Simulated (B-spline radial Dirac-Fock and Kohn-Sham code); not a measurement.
## X-ray scattering factor of Pu⁸⁹⁺

System: plutonium as Pu⁸⁹⁺, configuration [He] 2s2 2p1.

The run's input, task.json:

```json
{"items": [{
  "Z": 94,
  "q": 89,
  "cfg": [[1, 0, 2], [2, 0, 2], [2, 1, 1]],
  "A": 244,
  "rrms": 5.8948,
  "do": ["scatter"],
  "s": [0.0, 0.05, 0.1, 0.15, 0.2, 0.25, 0.3, 0.35, 0.4, 0.45, 0.5, 0.6, 0.7, 0.8, 0.9, 1.0, 1.1, 1.2, 1.4, 1.6, 1.8, 2.0, 2.5, 3.0, 3.5, 4.0, 5.0, 6.0],
  "pz": [0, 0.1, 0.2, 0.3, 0.4, 0.5, 0.6, 0.8, 1.0, 1.2, 1.4, 1.6, 1.8, 2.0, 2.5, 3.0, 4.0, 5.0, 7.0, 10.0, 15.0, 20.0, 30.0, 40.0, 60.0, 100.0],
  "hv_scatter": [5000, 8047.8, 10000, 17479.3, 30000, 50000, 200000, 1000000]
}]}
```

Launch: `python xray_run.py task.json out`

Method: Dirac-Fock orbitals of the configuration average with a finite nucleus. Computed with a B-spline atomic structure program. f₀ is the Fourier transform of the spherical electron density, S the Waller-Hartree incoherent function, and s = sin θ/λ.

```
s (Å⁻¹)     f₀      S
      0  5.000  0.000
   0.05  5.000  0.000
    0.1  4.999  0.001
   0.15  4.998  0.003
    0.2  4.997  0.005
   0.25  4.995  0.008
    0.3  4.993  0.011
   0.35  4.991  0.015
    0.4  4.988  0.020
   0.45  4.985  0.025
    0.5  4.981  0.031
    0.6  4.973  0.045
    0.7  4.963  0.061
    0.8  4.952  0.079
    0.9  4.940  0.100
      1  4.926  0.123
    1.1  4.910  0.148
    1.2  4.894  0.175
    1.4  4.856  0.236
    1.6  4.813  0.305
    1.8  4.766  0.380
      2  4.714  0.462
    2.5  4.565  0.691
      3  4.393  0.942
    3.5  4.205  1.206
      4  4.006  1.472
      5  3.592  1.974
      6  3.189  2.402
```

f₀ starts at the number of electrons, 5. The sum of ⟨r²⟩ over the electrons is 0.01021 bohr².
